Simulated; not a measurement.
Molecular dynamics of BBrH₄O

input.yaml

```yaml
crystal:
  periodic: [false, false, false]
  atoms:
    - { symbol: B, position_ang: [0.02346, 0.029037, 0.176885] }
    - { symbol: O, position_ang: [-0.09387, -0.085268, 1.636707] }
    - { symbol: H, position_ang: [-1.009951, -0.237143, 1.903831] }
    - { symbol: H, position_ang: [1.132467, -0.143812, -0.245488] }
    - { symbol: H, position_ang: [-0.977798, -0.156774, -0.466301] }
    - { symbol: Br, position_ang: [0.116766, 2.439222, 0.529557] }
    - { symbol: H, position_ang: [0.057224, 1.210438, 1.60461] }
basis:
  gaussian: { orbitals: def2-SVP }
hamiltonian:
  xc: pbe0
  dispersion: d4
md:
  timestep: 0.5
  n_steps: 200
  ensemble: nve
  temperature: 300.0
  initial_velocities: maxwell_boltzmann
  seed: 10922
```

Command:

```bash
$ dft run input.yaml --threads 2 --pin off --max-ram 3072MiB --backend cpu --events-out ev --progress --plain --runs-dir out
```

It starts at the highest image of a converged band, a first-order saddle point between two minima.

Output, in part (step lines, the closing report, with atoms numbered from 0):

```
md step     0: t =     0.00 fs  T =   300.0 K  F+E_penalty+E_count = -72813.14025150 eV  E_kin = 0.193890 eV  conserved = -72812.94636151 eV  (23 SCF iters)
[... lines left out ...]
Total energy: -72813.27097745 eV, -2675.8383538135 hartree
Atom 0 at     0.011477     0.118316     0.184400 Å, force     1.024507     0.990234    -0.698286 eV/Å
Atom 1 at    -0.111012    -0.244329     1.726135 Å, force    -1.641935     0.940333    -0.419797 eV/Å
Atom 2 at    -1.067926    -0.055253     1.901995 Å, force     0.639208    -0.575420     0.097501 eV/Å
Atom 3 at     1.183145    -0.090806    -0.100318 Å, force    -0.593333    -0.061773    -0.064085 eV/Å
Atom 4 at    -0.930248    -0.258350    -0.520439 Å, force     0.376193     0.343344     0.695205 eV/Å
Atom 5 at     0.118904     2.464499     0.504749 Å, force    -0.333237    -1.843534    -0.039523 eV/Å
Atom 6 at     0.248119     0.640597     1.981936 Å, force     0.528598     0.206816     0.428984 eV/Å
Dipole moment:    -0.340278    -0.589104     0.630417 e Å
```

The steps, from the saved trajectory:

| time (fs) | T (K) | potential energy less start (eV) | conserved less start (meV/atom) |
| --- | --- | --- | --- |
| 0 | 300 | 0.000 | 0.00 |
| 3 | 186 | 0.074 | 0.15 |
| 6 | 111 | 0.123 | 0.20 |
| 9 | 117 | 0.119 | 0.09 |
| 12 | 191 | 0.071 | 0.06 |
| 15 | 149 | 0.099 | 0.23 |
| 18 | 246 | 0.035 | 0.07 |
| 21 | 338 | -0.025 | 0.00 |
| 24 | 422 | -0.077 | 0.26 |
| 27 | 705 | -0.262 | -0.03 |
| 30 | 677 | -0.243 | 0.06 |
| 33 | 675 | -0.241 | 0.23 |
| 36 | 875 | -0.372 | -0.05 |
| 39 | 949 | -0.419 | 0.03 |
| 42 | 972 | -0.433 | 0.19 |
| 45 | 1093 | -0.513 | -0.04 |
| 48 | 821 | -0.337 | 0.04 |
| 51 | 416 | -0.074 | 0.17 |
| 54 | 178 | 0.080 | 0.25 |
| 57 | 414 | -0.073 | 0.09 |
| 60 | 769 | -0.303 | 0.06 |
| 63 | 1028 | -0.470 | 0.11 |
| 66 | 1134 | -0.538 | 0.12 |
| 69 | 1129 | -0.536 | -0.02 |
| 72 | 870 | -0.367 | 0.10 |
| 75 | 640 | -0.218 | 0.22 |
| 78 | 659 | -0.233 | -0.12 |
| 81 | 471 | -0.111 | -0.03 |
| 84 | 253 | 0.032 | 0.27 |
| 87 | 381 | -0.053 | -0.14 |
| 90 | 410 | -0.072 | -0.18 |
| 93 | 162 | 0.092 | 0.34 |
| 96 | 422 | -0.080 | -0.25 |
| 99 | 407 | -0.070 | -0.07 |

All steps were run. The conserved energy stayed within 0.4 meV per atom of its start (net change -0.15 meV per atom), so the integration is sound. The kinetic energy rose, since the run started high on the potential surface and went downhill. A run of 0.1 ps of so small a system gives no equilibrium averages. The orbitals stay closed-shell, which can raise the energy where a bond breaks towards radicals; this wasn't checked here.

Between its relaxed ends the band would form B1–Br6, O2–H7 and break Br6–H7. These pairs go: B1–Br6 2.44 → 2.37 Å, O2–H7 1.30 → 0.99 Å, Br6–H7 1.63 → 2.35 Å. In the last frame they stand as after the step (other bonds may differ from the relaxed reactants and products). It ends as one piece, BBrH4O. Pairs count as bonded within 1.25 times the sum of covalent radii (0.12 Å more for H–H).

Last frame:

```xyz
7
Properties=species:S:1:pos:R:3
B 0.011 0.118 0.184
O -0.111 -0.244 1.726
H -1.068 -0.055 1.902
H 1.183 -0.091 -0.100
H -0.930 -0.258 -0.520
Br 0.119 2.465 0.505
H 0.248 0.641 1.982
```

Run time: 4.8 min on 2 threads of Arm Neoverse V1, with other jobs on the host, peak memory 0.16 GiB.
